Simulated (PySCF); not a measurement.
# Hs⁶⁵⁺: ionisation energy

Hs⁶⁵⁺ [Kr] 4d7 (4F) → Hs⁶⁶⁺ [Kr] 4d6 (5D), as a difference of total energies. Computed with PySCF 2.14 in an uncontracted even-tempered set (17 s from 11 bohr⁻², ratio 2.5; 14 p from 14 bohr⁻², ratio 2.5; 8 d from 14 bohr⁻², ratio 2.5; 4 f from 64 bohr⁻², ratio 2.7; 3 g from 95 bohr⁻², ratio 2.7), with scalar relativity by spin-free X2C-1e. Correlated levels: outer shells: [Ar] 3d10 frozen; virtual orbitals above 40 to 60 times the deepest correlated orbital energy dropped. The calculations carry no spin-orbit coupling.

| method | ionisation energy (eV) |
| --- | --- |
| UHF | 4659.3 |
| LDA | 4661.2 |
| PBE | 4661.7 |
| PBE0 | 4661.7 |
| r2SCAN | 4661.5 |
| M06-2X | 4662.3 |
| M06-L | 4662.1 |
| MP2 (outer shells) | 4659.6 |
| SCS-MP2 (outer shells) | 4659.7 |

Spin-orbit coupling is strong in these open shells (close to jj coupling). The scalar numbers leave it out and a first-order estimate fails, so it can dominate the gap to the real levels.

Breit and QED terms and the two-electron picture change are absent.

For comparison: 4610 ± 30 eV (theoretical estimate listed by NIST; NIST Atomic Spectra Database, ionization energies).
